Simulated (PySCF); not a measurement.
Ag(PMe3)(CN), C4H9AgNP (singlet state).
Geometry (PBE0-D3(BJ)/def2-SVP, Å), atoms numbered from 1 in this order:
```
atom  x, y, z in Å
Ag1    0.003   -0.008   -2.253
P2    -0.004   -0.003    0.121
C3    -0.980    1.343    0.880
C4    -0.685   -1.516    0.887
C5     1.643    0.167    0.893
H6    -0.958    1.284    1.979
H7    -2.021    1.277    0.532
H8    -0.575    2.314    0.558
H9    -1.727   -1.652    0.564
H10   -0.109   -2.388    0.546
H11   -0.648   -1.461    1.986
H12    2.286   -0.664    0.567
H13    2.108    1.106    0.560
H14    1.572    0.164    1.992
C15    0.022   -0.006   -4.290
N16    0.040    0.011   -5.455
```

Method: PBE0-D3(BJ)/def2-SVP geometry optimisation, gas phase, def2 core potentials past Kr (PySCF 2.14.0).

Problem. Which atoms are bound to Ag1, and at what distances?

Solution. 2 atoms: C15 2.038 Å, P2 2.374 Å. The nearest atom not counted as bound is N16, at 3.20 Å.

Problem. What is the shape at Ag1?

Solution. Linear: angle 179.6°.

Problem. What are the other bond lengths?

Solution. P2–C3, P2–C4, P2–C5 1.827 Å; C3–H6 and 8 like bonds 1.100 Å; C15–N16 1.165 Å.

Problem. Give some angles away from the centre.

Solution. Ag1–P2–C3 114.7°, C3–P2–C4 103.7°, Ag1–C15–N16 179.1°.

Problem. What are the rotational constants (commonest isotopes, rigid rotor)?

Solution. A = 3578, B = 638.3, C = 638.2 MHz: a prolate symmetric top.

Point group: C3v (every atom within 0.08 Å of its image). Charge 0, singlet. Stationary, but not proved a minimum.

Timing: the PBE0-D3(BJ)/def2-SVP geometry optimisation behind this (16 atoms in its input) took 1.8 min (wall time) on one thread of Arm Neoverse V1, with a peak memory of 0.68 GiB. The host was shared with other jobs, which can slow a run.
